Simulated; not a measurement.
Species: the californium ion Cf3+. Configuration: [Rn] 5f9. Method: scalar-relativistic Kohn-Sham, BLYP, spin-unpolarised, spherical densities, point nucleus; computed with a radial shooting solver on a logarithmic mesh with Libxc functionals.

Normalised radial functions P(r) = r R(r), r in bohr:

r              6p
0.002432   0.0115
0.003867   0.0233
0.0062     0.0461
0.009861   0.0846
0.01568    0.1376
0.02514    0.1774
0.03999    0.1249
0.06411   -0.0846
0.102     -0.2427
0.1635     0.0552
0.26       0.3281
0.4135    -0.2572
0.6629    -0.3386
1.054      0.6596
1.69       0.8635
2.688      0.3152
4.309      0.0308
6.854      0.0005

6p: eigenvalue -51.245 eV, 4 radial nodes at r = 0.0546, 0.155, 0.353, 0.786 bohr, <r> = 1.60 bohr, 90 % of the charge inside 2.30 bohr.

The calculation behind this needed 0.21 s (wall time) on one thread (processor not recorded).
